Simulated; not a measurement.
**Abstraction of Cl: C2H5Cl2In + GeH3 → C2H5ClIn + GeH3Cl**

Species: C2H5Cl2In `C[CH2][In]([Cl])[Cl]`, singlet; GeH3 `[GeH3]`, doublet; C2H5ClIn `C[CH2][In][Cl]`, doublet; GeH3Cl `[Cl][GeH3]`, singlet. A radical takes Cl: the energy is the difference in strength between the In–Cl bond broken and the Ge–Cl bond made.

Shapes, held fixed at every level: PBE0-D4/def2-TZVP. Flexible molecules stand in one conformer, not always the lowest. Programs: an electronic-structure code. Electronic energies: no zero-point or thermal term.

| level | kind | ΔE (kJ/mol) | less CCSD(T)/def2-TZVPP | core time (sum over the molecules) |
| --- | --- | --- | --- | --- |
| HF/def2-TZVPP | Hartree–Fock | -20.2 | +6.1 | – |
| PBE-D4/def2-TZVPP | GGA | -40.7 | -14.4 | 36 s |
| B3LYP-D4/def2-TZVPP | global hybrid | -43.4 | -17.1 | 75 s |
| PBE0-D4/def2-TZVPP | global hybrid | -33.1 | -6.8 | 56 s |
| wB97X-V/def2-TZVPP | range-separated hybrid | -26.1 | +0.2 | 2.2 min |
| B2PLYP/def2-TZVPP | double hybrid | -35.1 | -8.8 | 72 s |
| CCSD(T)/def2-TZVPP | coupled cluster or CI | -26.3 | 0.0 | 70 s |

The highest level, CCSD(T)/def2-TZVPP, gives ΔE = -26.3 kJ/mol; the levels span -43.4 to -20.2. The column of differences is taken from that level and isn't an error. No measured value is set beside it here. Spin contamination: C2H5ClIn (⟨S²⟩ up to 0.80). Open shells run unrestricted unless RO is named. For atoms past krypton def2 sets carry core potentials with scalar relativity. Relativity is left out for Ge unless named. Correlated rows may include outer-core shells of Ge, In, which these sets cover unevenly. Core time is wall time times threads, on shared x86 and Arm servers, and rough.

Time and hardware: 26 timed runs behind this (inputs of 4 to 10 atoms) took 0.7 to 33 s of wall time each (median 7.3 s), on 2 threads of AMD EPYC 7R13 (where recorded), plus one NVIDIA H100 GPU for 2 of the runs. Among them: PBE-D4/def2-TZVPP single point (4 runs), 0.7 to 8 s each on 2 threads; wB97X-V/def2-TZVPP single point (4 runs), 2 to 33 s each on 2 threads. The times give a sense of scale, and aren't a controlled comparison. Some hosts and some GPUs were shared, and the program was a development build.
